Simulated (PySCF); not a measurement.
## Ni(CO)4: computed shieldings and shifts

Ni(CO)4, C4NiO4.

Bonds: Ni1-C2 1.811 Å, Ni1-C4 1.809 Å, Ni1-C6 1.811 Å, Ni1-C8 1.811 Å, C2-O3 1.138 Å, C4-O5 1.138 Å, C6-O7 1.138 Å, C8-O9 1.138 Å.

GIAO calculations in PySCF 2.14 on the PBE0-D3(BJ)/def2-SVP structure: isolated species, non-relativistic, equivalent atoms averaged; basis pcSseg-1 (pcSseg-2 on Ni).

Problem. Give the isotropic shieldings (ppm) with B3LYP, PBE0.

Solution. 
```json
{"atoms": "Ni1", "environment": "Ni bonded to 4 C", "B3LYP": "-1762", "PBE0": "-1778"}
{"atoms": "O3/O5/O7/O9", "environment": "oxygen bonded to C", "B3LYP": "-81.3", "PBE0": "-80.7"}
{"atoms": "C2/C4/C6/C8", "environment": "carbon bonded to Ni, O", "B3LYP": "-26.5", "PBE0": "-22.4"}
{"atoms": "HOMO–LUMO gap (eV)", "environment": "–", "B3LYP": "6.19", "PBE0": "6.69"}
```

Problem. And the chemical shifts, against references computed in the same way?

Solution. 
```tsv
atoms	nucleus, reference	B3LYP	PBE0
O3/O5/O7/O9	17O, H2O	415.4	415.2
C2/C4/C6/C8	13C, TMS	205.7	206.8
```

Problem. Which part of the shielding of Ni1 depends on the functional?

Solution. Diamagnetic: B3LYP 2292, PBE0 2293 ppm; paramagnetic: B3LYP -4054, PBE0 -4071 ppm. The diamagnetic part, set mainly by inner electrons, hardly moves; the paramagnetic part goes with low-lying magnetically allowed excitations and carries the spread.

Problem. What couplings does PBE/pcJ-1 (pcSseg-1 on Ni) give?

Solution. 1J(C2,O3) = 26.9 Hz (averaged over equivalent pairs; isotopes 13C, 17O).

Unscaled 17O shifts of doubly bonded oxygen tend to come out too high, by tens of ppm or more. Experimental scales use liquid or dissolved standards, which lie at an offset from isolated H2O (liquid H2O: subtract about 36 ppm).

Run times: 3 timed runs behind this (inputs of 9 atoms) needed 39 to 82 s of wall time each, on one thread (processor not recorded). For example: PBE/pcJ-1 Ni:pcSseg-1 indirect spin-spin coupling, 77 s.
